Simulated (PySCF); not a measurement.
Field gradients from PBE0/pcSseg-1 densities (PySCF, non-relativistic) at GFN2-xTB geometries, isolated species, one conformer each; χzz is the principal value of largest magnitude, with Q(14N) = 0.02044 b, Q(33S) = −0.0678 b, Q(17O) = −0.0256 b. Where η is near 1, a small change in the tensor can flip the sign of χzz. GFN2-xTB bond lengths can be off by several hundredths of an ångström, more for odd bonds, and the gradients follow them. A larger basis could move these couplings by a tenth or more.

Task: Rank these 14N sites by the size of the quadrupole coupling, smallest first.
A. N4 (pyrrole-type nitrogen) in `[CH3:1][CH2:2][CH2:3][n:4]1[n:5][cH:6][c:7]([F:8])[n:9]1`
B. N6 (pyrrole-type nitrogen) in `[CH3:1][CH:2]([CH3:3])[c:4]1[n:5][nH:6][c:7]([F:8])[n:9]1`
C. N8 (pyrrole-type nitrogen) in `[F:1][c:2]1[cH:3][cH:4][cH:5][cH:6][c:7]1-[n:8]1[cH:9][p:10][cH:11][n:12]1`
D. The pyridine-type nitrogen of `C=C(Cl)c1scnc1SC`
E. The pyridine-type nitrogen of `S=C=Cc1ccncc1`
F. The silicon-bound nitrogen of `C=C(C)[Si@@H](CC)S[SiH2]N`

Result: C (3.075 MHz), A (3.566 MHz), B (3.988 MHz), F (4.267 MHz), D (4.704 MHz), E (5.375 MHz).

Task: These 33S couplings (χzz in MHz, η) are listed in rising order: (-29.47, 0.62); (23.25, 0.82); (24.45, 0.63); (32.53, 0.08); (35.57, 0.93); (42.69, 0.78). Assign them to: the sulfur bonded to C and Si of `N[SiH2][SiH2]SC1CCCC1`; the sulfur bonded to 2 Si of `C=C(C)[Si@@H](CC)S[SiH2]N`; S5 (thiophene-type sulfur) in `[CH2:1]=[C:2]([Cl:3])[c:4]1[s:5][cH:6][n:7][c:8]1[S:9][CH3:10]`; the sulfur bonded to 2 Si of `CC[Si@@H](S[SiH2]N)C1CC1`; the thiol sulfur of `N#Cc1cccc(S)c1`; the sulfur bonded to C of `S=C=Cc1ccncc1`.

Result: -29.47 MHz, η 0.62: S5 (thiophene-type sulfur) in `[CH2:1]=[C:2]([Cl:3])[c:4]1[s:5][cH:6][n:7][c:8]1[S:9][CH3:10]`; 23.25 MHz, η 0.82: the sulfur bonded to 2 Si of `CC[Si@@H](S[SiH2]N)C1CC1`; 24.45 MHz, η 0.63: the sulfur bonded to 2 Si of `C=C(C)[Si@@H](CC)S[SiH2]N`; 32.53 MHz, η 0.08: the sulfur bonded to C of `S=C=Cc1ccncc1`; 35.57 MHz, η 0.93: the sulfur bonded to C and Si of `N[SiH2][SiH2]SC1CCCC1`; 42.69 MHz, η 0.78: the thiol sulfur of `N#Cc1cccc(S)c1`.

Task: These 17O couplings (χzz in MHz, η) are listed in rising order: (-6.635, 0.20); (9.204, 0.07); (9.585, 0.08). Assign them to: O4 (siloxane oxygen) in `[Cl:1][CH2:2][SiH2:3][O:4][SiH2:5][c:6]1[cH:7][cH:8][cH:9][o:10]1`; the amide oxygen of `C#C[C@@H](C(=O)NC)C(F)F`; the amide oxygen of `O=CN[C@@H]1C=C[C@@H]1C(F)F`.

Result: -6.635 MHz, η 0.20: O4 (siloxane oxygen) in `[Cl:1][CH2:2][SiH2:3][O:4][SiH2:5][c:6]1[cH:7][cH:8][cH:9][o:10]1`; 9.204 MHz, η 0.07: the amide oxygen of `C#C[C@@H](C(=O)NC)C(F)F`; 9.585 MHz, η 0.08: the amide oxygen of `O=CN[C@@H]1C=C[C@@H]1C(F)F`.

All sites together:

```tsv
nucleus	site	Vzz (au)	η	χzz (MHz)
14N	N6 (pyrrole-type nitrogen) in [CH3:1][CH:2]([CH3:3])[c:4]1[n:5][nH:6][c:7]([F:8])[n:9]1	-0.830	0.28	-3.988
14N	the silicon-bound nitrogen of C=C(C)[Si@@H](CC)S[SiH2]N	-0.889	0.31	-4.267
14N	N4 (pyrrole-type nitrogen) in [CH3:1][CH2:2][CH2:3][n:4]1[n:5][cH:6][c:7]([F:8])[n:9]1	-0.743	0.55	-3.566
14N	the pyridine-type nitrogen of S=C=Cc1ccncc1	-1.119	0.35	-5.375
14N	the pyridine-type nitrogen of C=C(Cl)c1scnc1SC	-0.979	0.11	-4.704
14N	N8 (pyrrole-type nitrogen) in [F:1][c:2]1[cH:3][cH:4][cH:5][cH:6][c:7]1-[n:8]1[cH:9][p:10][cH:11][n:12]1	-0.640	0.37	-3.075
33S	the sulfur bonded to C and Si of N[SiH2][SiH2]SC1CCCC1	-2.233	0.93	35.57
33S	the sulfur bonded to 2 Si of C=C(C)[Si@@H](CC)S[SiH2]N	-1.535	0.63	24.45
33S	S5 (thiophene-type sulfur) in [CH2:1]=[C:2]([Cl:3])[c:4]1[s:5][cH:6][n:7][c:8]1[S:9][CH3:10]	1.850	0.62	-29.47
33S	the sulfur bonded to 2 Si of CC[Si@@H](S[SiH2]N)C1CC1	-1.460	0.82	23.25
33S	the thiol sulfur of N#Cc1cccc(S)c1	-2.680	0.78	42.69
33S	the sulfur bonded to C of S=C=Cc1ccncc1	-2.042	0.08	32.53
17O	O4 (siloxane oxygen) in [Cl:1][CH2:2][SiH2:3][O:4][SiH2:5][c:6]1[cH:7][cH:8][cH:9][o:10]1	1.103	0.20	-6.635
17O	the amide oxygen of C#C[C@@H](C(=O)NC)C(F)F	-1.530	0.07	9.204
17O	the amide oxygen of O=CN[C@@H]1C=C[C@@H]1C(F)F	-1.593	0.08	9.585
```

Time and hardware: 12 timed runs behind this (PBE0/pcSseg-1 NMR shielding; inputs of 14 to 24 atoms) needed 26 s to 2.1 min of wall time each (median 60 s), on one thread of various Arm Neoverse and Intel Xeon processors (where recorded). Some hosts were shared, so the times are rough.
